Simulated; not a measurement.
B2FH4NSi, SMILES `NB1[SiH2]B1F`. The species carries charge 0 and has multiplicity 1.

```xyz
9

N    -0.4832   -1.6009    0.6128
B     0.3513   -0.6094    0.1738
Si   -0.2337    1.4626   -0.3463
B     1.2920    0.3274   -0.7023
F     2.5956    0.6049   -0.7433
H    -0.4529   -2.5359    0.2356
H    -1.1819   -1.4714    1.3257
H    -0.3044    2.8641    0.1575
H    -1.5830    0.9586   -0.7135
```

Problem. List the harmonic frequencies (cm⁻¹, unscaled) at PBE0-D4/def2-TZVP. (Best estimate.)

Solution. Computed: 116, 191, 237, 254, 380, 443, 474, 555, 565, 598, 641, 755, 914, 957, 1290, 1539, 1643, 2189, 2230, 3587, 3680.

Problem. Is this a minimum?

Solution. Yes, all 21 modes are real.

Problem. Give the ideal-gas thermochemistry at 298.15 K and 1 bar (rigid rotor, harmonic oscillator; point group C1, symmetry number 1).

Solution. Zero-point energy 139.0 kJ/mol; H(298) − E = 159.4 kJ/mol; entropy 335.0 J/(mol·K), of which translation 164.5, rotation 112.3, vibration 58.2; G(298) − E = 59.5 kJ/mol.

Problem. And at 400, 500, 600, 800 and 1000 K?

Solution. 
| T (K) | H − E (kJ/mol) | S (J/mol/K) | G − E (kJ/mol) |
| --- | --- | --- | --- |
| 400 | 171.2 | 369.0 | 23.6 |
| 500 | 184.3 | 398.2 | -14.8 |
| 600 | 198.4 | 424.0 | -55.9 |
| 800 | 229.3 | 468.2 | -145.3 |
| 1000 | 262.5 | 505.2 | -242.8 |

Wall times of runs on this molecule (9 atoms): PBE0-D4/def2-TZVP relaxation, 48 s; PBE0-D4/def2-TZVP vibrational analysis, 2.1 min. They ran on 2 threads of AMD EPYC 7R43. The hosts were shared, so the times are rough. The program was a development build.
